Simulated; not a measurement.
Q: Lr V, configuration [Rn] 5f13. Calculated with a radial shooting solver on a logarithmic mesh with Libxc functionals: scalar-relativistic Kohn-Sham, PBE, spin-unpolarised, spherical densities, point nucleus. Some entries of the table are withheld. Estimate them.

| orbital | occ. | eigenvalue (Ry) | <r^2> (bohr^2) |
|---|---|---|---|
| 1s | 2 | (1) | 0.0001855 |
| 2s | 2 | -2222.964 | 0.002731 |
| 2p | 6 | -1754.536 | 0.002641 |
| 3s | 2 | -583.0286 | 0.01760 |
| 3p | 6 | -456.4291 | 0.02000 |
| 3d | 10 | -366.8961 | 0.01686 |
| 4s | 2 | -160.3086 | 0.07942 |
| 4p | 6 | -119.2497 | 0.09657 |
| 4d | 10 | -85.12096 | 0.1042 |
| 4f | 14 | -51.28452 | 0.09721 |
| 5s | 2 | -40.03220 | 0.3189 |
| 5p | 6 | -26.76223 | 0.4175 |
| 5d | 10 | -14.88831 | 0.5565 |
| 6s | 2 | -8.35340 | 1.486 |
| 6p | 6 | -5.18344 | 2.330 |
| 5f | 13 | (2) | 1.080 |
| 6d | 0 | (3) | 4.724 |
| 7s | 0 | (4) | (5) |

A: 
(1) 1s eigenvalue (Ry): -11347.88
(2) 5f eigenvalue (Ry): -4.05175
(3) 6d eigenvalue (Ry): -2.63370
(4) 7s eigenvalue (Ry): -2.62259
(5) 7s <r^2> (bohr^2): 7.521

Run time: the run behind this needed 0.2 s of wall time on one thread (processor not recorded).
